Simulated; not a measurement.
The gradient vanishes at this geometry of Al2(mu-OH)2(OH)4.

```xyz
14

Al    -0.2027     1.0791    -0.9020
Al     0.2026    -1.0791     0.9019
O     -1.0974     0.2183     0.5076
H     -2.0472     0.0122     0.4745
O      0.3237     2.6760    -0.5373
H      0.2102     3.0896     0.3301
O     -0.9875     0.8587    -2.4172
H     -0.8113     0.1104    -3.0049
O      1.0973    -0.2183    -0.5078
H      2.0470    -0.0123    -0.4746
O      0.9874    -0.8585     2.4171
H      0.8112    -0.1101     3.0046
O     -0.3237    -2.6761     0.5374
H     -0.2106    -3.0896    -0.3301
```
Charge 0, spin multiplicity 1.

Question: Is this stationary point a minimum or a saddle point for PBE/def2-SVP, restricted? Give the evidence from the Hessian.

Answer: First-order saddle, 107i cm⁻¹. Modes (cm⁻¹): 107i, 52, 81, 92, 102, 114, 176, 184, 191, 229, 234, 242, 258, 351, 389, 440, 484, 519, 520, 530, 561, 577, 620, 631, 754, 799, 817, 847, 909, 920, 3780, 3782, 3840, 3841, 3841, 3842. The lowest imaginary mode moves mainly H12, H8, H6, H14. Stepping along it and relaxing lowers the energy by 4.93 kcal/mol: the bonds are kept (that point against this one: another conformation, H–O–Al–O torsions 6/28/34° against 3/24°), and the point group is then Ci (minimum).
